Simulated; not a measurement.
Gas-phase electronic energies from the program, PBE0-D4/def2-TZVP geometries. CBS: MP2 limit from def2 TZ/QZ plus the TZ coupled-cluster correction, frozen cores. This one scheme is used for every species. DFT in def2-TZVPP. Each species was taken in one conformer, which may not be the lowest.

`BCC(N)F` + H₂ → `NCF` + `BC`  (hydrogenolysis of a C–C bond)

Q: Is it downhill or uphill in electronic energy at CCSD(T)/CBS, and by how much? (Best estimate.)

A: The calculation gave: Downhill: ΔE = -44.9 kJ/mol.

Q: What do these levels give: PBE, PBE0, MP2/def2-TZVPP, SCS-MP2/def2-TZVPP, HF/def2-QZVPP, MP2/def2-QZVPP? (An estimate is asked.)

A: Computed: PBE -53.0, PBE0 -54.5, MP2/def2-TZVPP -43.3, SCS-MP2/def2-TZVPP -48.0, HF/def2-QZVPP -68.2, MP2/def2-QZVPP -42.7 kJ/mol.

Largest T1 diagnostic among the species: 0.011.

In def2-TZVPP, CCSD(T) changes the Hartree–Fock value by +21.9 kJ/mol (the triples alone add +4.5 kJ/mol) and MP2 changes it by +24.7 kJ/mol. The D4 term adds +10.2 kJ/mol with B3LYP and +5.6 kJ/mol with PBE0; it sums over pairs of atoms, weighted by their polarisabilities, and B3LYP, whose exchange is more repulsive, gets the larger term.

B3LYP here is the variant with VWN-RPA as its local correlation; programs differ in this.

Wall-clock times of runs on species here (2 to 12 atoms): PBE0-D4/def2-TZVPP single point (4 runs), 0.05 to 2.5 s each on 2 to 4 threads; PBE0-D4/def2-TZVP vibrational analysis (3 runs), 0.15 to 38 s each on 2 threads. They ran on Arm Neoverse V1 or Arm Neoverse V2 (where recorded). Some hosts were shared, so the times are rough. The program was a development build.
